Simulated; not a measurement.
A set of 12 reactions (substitution), with CCSD(T)/CBS values in kJ/mol:

| reaction | ΔE |
| --- | --- |
| `CC(C)CCl` + `[CH3][Al]([OH])[F]` → `CC(C)[O][Al]([CH3])[F]` + `CCl` | 50.3 |
| `CC(C)CCO` + `[OH][Ge][F]` → `C[O][Ge][F]` + `CCCCO` | 60.8 |
| `CN[SiH2]C=O` + `CBO` → `CBOC=O` + `CN[SiH3]` | -11.8 |
| `CC(F)F` + `OCF` → `CC(F)OCF` + H–F | -12.1 |
| `C=C[SiH2]C=N` + `O[Si](Cl)(Cl)Cl` → `C=CO[Si](Cl)(Cl)Cl` + `N=C[SiH3]` | 71.1 |
| `O/C=C(/O)CF` + NH₃ → `N/C(O)=C\O` + `CF` | 16.0 |
| `CBNC=[Se]` + CH₃NH₂ → `CNC=[Se]` + `CBN` | -48.2 |
| `C[SiH2][CH2][AlH2]` + `[AlH2][SH]` → `C[SiH2]C[S][AlH2]` + `[AlH3]` | 106.6 |
| `CCCCF` + `[OH][In]([OH])[SH]` → `C[O][In]([OH])[SH]` + `CCCF` | 64.2 |
| `CCCC(C)=O` + `O[SiH]([SiH3])S` → `CO[SiH]([SiH3])S` + `CCCC=O` | 74.5 |
| `C[SiH2][CH2][AlH2]` + `[OH][GeH2][SiH](O)O` → `CO[SiH](O)[GeH2][OH]` + `[AlH2][CH2][SiH3]` | 96.9 |
| `CC(C)C(C)O` + `[OH][Ga]([SH])[SH]` → `C[O][Ga]([SH])[SH]` + `CC(C)CO` | 71.6 |

Gas-phase electronic energies from the program, PBE0-D4/def2-TZVP geometries. CBS: MP2 limit from def2 TZ/QZ plus the TZ coupled-cluster correction, frozen cores. This one scheme is used for every species. Double bonds are as drawn, so ΔE can hold a change between cis and trans. DFT in def2-TZVPP. def2 core potentials past Kr. For Ga, Ge, In, Se outer-core shells are correlated without core-valence functions, which leaves a few kJ/mol of doubt a bond. Scalar relativity is left out up to krypton. One conformer a species, not always the lowest.

Question: Give the mean, mean absolute and largest difference (level minus CCSD(T)/CBS, kJ/mol) for: PBE-D4, r2SCAN-D4, ωB97X-V, B2PLYP, PBE, r2SCAN, PBE0, MP2/def2-TZVPP, CCSD/def2-TZVPP, CCSD(T)/def2-TZVPP, MP2/def2-QZVPP, HF/CBS(def2), MP2/CBS(def2), CCSD/CBS(def2). (An estimate is asked.)

Answer: Computed: 
| level | mean | mean absolute | largest |
| --- | --- | --- | --- |
| PBE-D4 | -4.5 | 6.3 | 10.8 |
| r2SCAN-D4 | -3.0 | 5.4 | 11.0 |
| ωB97X-V | -4.7 | 6.2 | 9.4 |
| B2PLYP | -3.8 | 6.4 | 10.6 |
| PBE | -4.4 | 7.3 | 15.5 |
| r2SCAN | -3.0 | 5.9 | 12.5 |
| PBE0 | -3.0 | 5.7 | 13.0 |
| MP2/def2-TZVPP | 0.9 | 3.2 | 6.4 |
| CCSD/def2-TZVPP | -1.6 | 3.4 | -4.9 |
| CCSD(T)/def2-TZVPP | -1.6 | 2.5 | -4.3 |
| MP2/def2-QZVPP | 1.8 | 4.0 | 7.6 |
| HF/CBS(def2) | -7.8 | 13.6 | -20.4 |
| MP2/CBS(def2) | 2.5 | 4.7 | 8.6 |
| CCSD/CBS(def2) | 0.0 | 1.1 | 3.1 |

The largest T1 diagnostic in the set is 0.017, for `CBNC=[Se]` (customary mark 0.02).

CCSD(T)/CBS is a level of theory with its own doubt, and the functionals carry their triple-zeta basis error, so these figures describe this set and don't rank the functionals.

Wall-clock times of runs on species here (2 to 18 atoms): PBE-D4/def2-TZVPP single point (47 runs), 0.2 to 17 s each on 2 to 4 threads, plus one NVIDIA H100 GPU for 6 of the runs; wB97X-V/def2-TZVPP single point (47 runs), 0.4 to 39 s each on 2 to 4 threads, plus one NVIDIA H100 GPU for 6 of the runs; MP2/def2-QZVPP single point (41 runs), 3.6 to 96 s each on 2 to 4 threads, plus one NVIDIA H100 GPU for 9 of the runs; PBE0-D4/def2-TZVP vibrational analysis (31 runs), 1.2 s to 10 min each on 2 to 4 threads. They ran on various AMD EPYC, Arm Neoverse and Intel Xeon processors (where recorded). Some hosts and some GPUs were shared with other jobs. The program was a development build.
